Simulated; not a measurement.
Reaction (ligand exchange at the Si–C bond): `[SiH3]CS` + `N[CH2][GeH3]` → `[SiH3]N[CH2][GeH3]` + CH₃SH

Computed with an electronic-structure code on PBE0-D4/def2-TZVP structures; ΔE is electronic, products minus reactants. CCSD(T)/CBS is the MP2 limit (def2-TZVPP, def2-QZVPP) plus CCSD(T) − MP2 in def2-TZVPP, frozen cores. This one scheme is used for every species. For Ge outer-core shells are correlated without core-valence functions, which leaves a few kJ/mol of doubt a bond. Scalar relativity is left out up to krypton. One conformer a species, not always the lowest.

```json
{"species": "`[SiH3]CS`", "SCS-MP2/def2-TZVPP energy (Eh)": "-728.35717"}
{"species": "`N[CH2][GeH3]`", "SCS-MP2/def2-TZVPP energy (Eh)": "-2172.43240"}
{"species": "`[SiH3]N[CH2][GeH3]`", "SCS-MP2/def2-TZVPP energy (Eh)": "-2462.68909"}
{"species": "CH₃SH", "SCS-MP2/def2-TZVPP energy (Eh)": "-438.12094"}
```

Work out ΔE.

ΔE = (-2462.68909) + (-438.12094) − (-728.35717) − (-2172.43240) = -0.02046 Eh = -12.8 kcal/mol. CCSD(T)/CBS gives -11.8 kcal/mol.

What do rigid-rotor, harmonic-oscillator terms from PBE0-D4/def2-TZVP frequencies (298.15 K, 1 bar) make of the CCSD(T)/CBS value? (Estimate.)

Computed: ΔZPE = -0.5 kcal/mol, ΔH = -12.0 kcal/mol, ΔS = 7 J/(mol·K), ΔG = -12.5 kcal/mol. Modes under 50 cm⁻¹ make the entropy rough.

Largest T1 diagnostic among the species: 0.011.

Leaving LDA and LC-ωPBE aside and taking each functional with its dispersion term where it has one, the values, not all of them listed here, spread over 2.8 kcal/mol, from BHLYP-D4 to PBE-D4. In def2-TZVPP, CCSD(T) changes the Hartree–Fock value by +2.6 kcal/mol (the triples alone add +0.4 kcal/mol) and MP2 changes it by +2.1 kcal/mol. From BLYP to BHLYP (50 % exact exchange), in def2-TZVPP and without D4, ΔE moves by −1.1 kcal/mol.

Wall times of runs on species here (6 to 13 atoms): LC-wPBE/def2-TZVPP single point (4 runs), 0.4 to 3 s each; PBE0-D4/def2-TZVPP single point (4 runs), 0.35 to 4.4 s each; BHLYP-D4/def2-TZVPP single point (4 runs), 0.4 to 3.4 s each; MP2/def2-QZVPP single point (3 runs), 20 to 38 s each; PBE0-D4/def2-TZVP relaxation (4 runs), 2.7 to 52 s each; PBE0-D4/def2-TZVP vibrational analysis (4 runs), 7.5 s to 2.3 min each. They ran on 2 to 4 threads of various Arm Neoverse and Intel Xeon processors (where recorded). Some hosts were shared, so the times are rough. The program was a development build.
